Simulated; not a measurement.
C3H6OZn can be A, `[CH3][Zn][CH2]C=O`, or B, `[ZnH][CH2]C1CO1`.

Computed with an electronic-structure code on PBE0-D4/def2-TZVP structures; ΔE is electronic, products minus reactants. CBS: MP2 limit from def2 TZ/QZ plus the TZ coupled-cluster correction, frozen cores. DFT in def2-TZVPP. B3LYP here is the variant with VWN-RPA as its local correlation; programs differ in this. Scalar relativity is left out up to krypton. One conformer a species, not always the lowest.

A:

```xyz
11

C    -0.719    2.229   -0.716
Zn   -0.403    0.455   -0.008
C    -0.098   -1.343    0.749
C     1.183   -1.843    0.236
O     2.267   -1.644    0.733
H    -0.176    2.978   -0.134
H    -0.382    2.296   -1.753
H    -1.782    2.479   -0.686
H    -0.936   -1.978    0.456
H    -0.066   -1.201    1.832
H     1.111   -2.427   -0.711
```

B:

```xyz
11

Zn   -1.648   -0.121   -1.057
C    -0.615    1.005    0.195
C     0.363    0.044    0.784
C     1.349   -0.639   -0.046
O     0.183   -1.338    0.373
H    -2.508   -0.929   -2.051
H    -0.115    1.849   -0.288
H    -1.277    1.416    0.961
H     0.593    0.115    1.846
H     1.397   -0.404   -1.107
H     2.278   -0.999    0.388
```

Task: Which is lower in electronic energy at CCSD(T)/CBS, and by how much? (Estimate.)

Result: Computed: A, by 32.4 kcal/mol.

Task: Give E(B) − E(A) in kcal/mol with CCSD(T)/def2-TZVPP, CCSD/def2-TZVPP, PBE0-D4, r2SCAN-D4, B3LYP-D4, B3LYP, B2PLYP. (An estimate is asked.)

Result: Computed: CCSD(T)/def2-TZVPP 31.8, CCSD/def2-TZVPP 31.8, PBE0-D4 30.5, r2SCAN-D4 32.1, B3LYP-D4 34.6, B3LYP 36.1, B2PLYP 35.0. None reverses the order clearly.

Largest T1 diagnostic: 0.015.

In def2-TZVPP, CCSD(T) changes the Hartree–Fock value by −3.7 kcal/mol (the triples alone add −0.0 kcal/mol) and MP2 by −3.1 kcal/mol. From PBE to PBE0 (25 % exact exchange), in def2-TZVPP and without D4, E(B) − E(A) moves by −1.6 kcal/mol.

Wall times of runs on species here (11 atoms): PBE0-D4/def2-TZVPP single point (2 runs), 1.7 to 1.9 s each; r2SCAN-D4/def2-TZVPP single point (2 runs), 2.1 to 2.4 s each; B3LYP-D4/def2-TZVPP single point (2 runs), 1.9 to 3.3 s each; PBE0-D4/def2-TZVP relaxation (2 runs), 9.6 to 15 s each. They ran on one NVIDIA H100 GPU, with 2 threads of AMD EPYC 7R13. The hosts and some GPUs were shared with other jobs. The program was a development build.
